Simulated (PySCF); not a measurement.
Isomers of C6H10F2O, from PySCF, PBE0-D3(BJ)/def2-SVP geometry optimisation, gas phase. One conformer each, no zero-point energy, no frequencies.

Question: Which isomer lies lowest at this level?
A. `[F:1][C@@H:2]1[CH2:3][CH2:4][O:5][CH2:6][C@@H:7]([F:8])[CH2:9]1` with F1–C2–C3–C4 -172°, C2–C3–C4–O5 70°, C3–C4–O5–C6 -96°, C4–O5–C6–C7 52°: A = 2217, B = 1455, C = 1095 MHz, dipole 1.43 D
B. `[CH3:1][CH2:2][C:3]([F:4])([CH2:5][CH3:6])[C:7](=[O:8])[F:9]` with C1–C2–C3–F4 -56°, C2–C3–C5–C6 176°, C2–C3–C7–O8 64°: A = 1902, B = 1460, C = 1196 MHz, dipole 2.39 D
C. `[F:1][C@@H:2]1[CH2:3][CH2:4][CH2:5][O:6][CH2:7][C@H:8]1[F:9]` with F1–C2–C3–C4 155°, C2–C3–C4–C5 67°, C3–C4–C5–O6 -55°, C4–C5–O6–C7 80°: A = 2200, B = 1510, C = 990.6 MHz, dipole 3.31 D

Answer: B. That is `CCC(F)(CC)C(=O)F`, 18.2 kcal/mol below the next.

| SMILES | mapped SMILES | E (Eh) | relative (kcal/mol) | relative (kJ/mol) | dipole (D) |
| --- | --- | --- | --- | --- | --- |
| CCC(F)(CC)C(=O)F | [CH3:1][CH2:2][C:3]([F:4])([CH2:5][CH3:6])[C:7](=[O:8])[F:9] | -508.67372 | 0.0 | 0.0 | 2.39 |
| F[C@@H]1CCOC[C@@H](F)C1 | [F:1][C@@H:2]1[CH2:3][CH2:4][O:5][CH2:6][C@@H:7]([F:8])[CH2:9]1 | -508.64466 | 18.2 | 76.3 | 1.43 |
| F[C@@H]1CCCOC[C@H]1F | [F:1][C@@H:2]1[CH2:3][CH2:4][CH2:5][O:6][CH2:7][C@H:8]1[F:9] | -508.64027 | 21.0 | 87.8 | 3.31 |

As drawn, the lowest has a C=O bond, which the highest lacks.

Cost: 3 timed runs behind this (PBE0-D3(BJ)/def2-SVP geometry optimisation; inputs of 19 atoms) needed 2.2 to 4.3 min of wall time each, on one thread of Arm Neoverse V2 (where recorded). Some hosts were shared with other jobs.
